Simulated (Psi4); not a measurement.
Cl3Y, singlet, at a GFN2-xTB geometry (such geometries of metal compounds can be far from the true shape) (core potentials on Y). Base run: TPSS/def2-SVP (Psi4).

Here is a job for Psi4.
```
memory 2 GB

molecule {
0 1
Y     0.23273299    0.60598762    0.37640734
Cl    1.71306890   -0.82911873   -0.86829729
Cl   -0.87640660   -1.25795858    1.42317771
Cl   -1.37057916    0.69687040   -1.41840315
}

set {
  basis def2-svp
}

energy('tpss')
print_variables()
```

Variants of this job, named by their change:

| change | ΔE vs base (eV) | <S^2> | SCF cycles | dipole (D) | outcome |
|---|---|---|---|---|---|
| base | 0.00 | 0.000 | 9 | 7.91 | converged |
| charge = 1; multiplicity = 2 | 9.77 | 0.754 | 12 | - | converged |
| reference = unrestricted | 0.00 | 0.000 | 9 | 7.91 | converged |
| charge = 0; multiplicity = 3 | 4.29 | 2.003 | 14 | 0.67 | converged |
| charge = -1; multiplicity = 2 | -1.33 | 0.750 | 10 | - | converged |
| charge = 1; multiplicity = 4 | 15.27 | 3.755 | 59 | - | converged |
| charge = 2; multiplicity = 1 | - | - | - | - | not converged |
| charge = 0; multiplicity = 5 | 10.94 | 6.003 | 32 | 4.74 | converged |

Open shells are given as the SCF converged; they aren't shown to be the lowest states, and a large step between rows can be another state.

All states are at the same geometry, so the differences are vertical. Another spin state of an ion may lie lower. Anions depend strongly on diffuse functions, and one that lies above the neutral species isn't bound at this level. A row whose <S^2> is well above S(S+1) is a mixture of spin states.
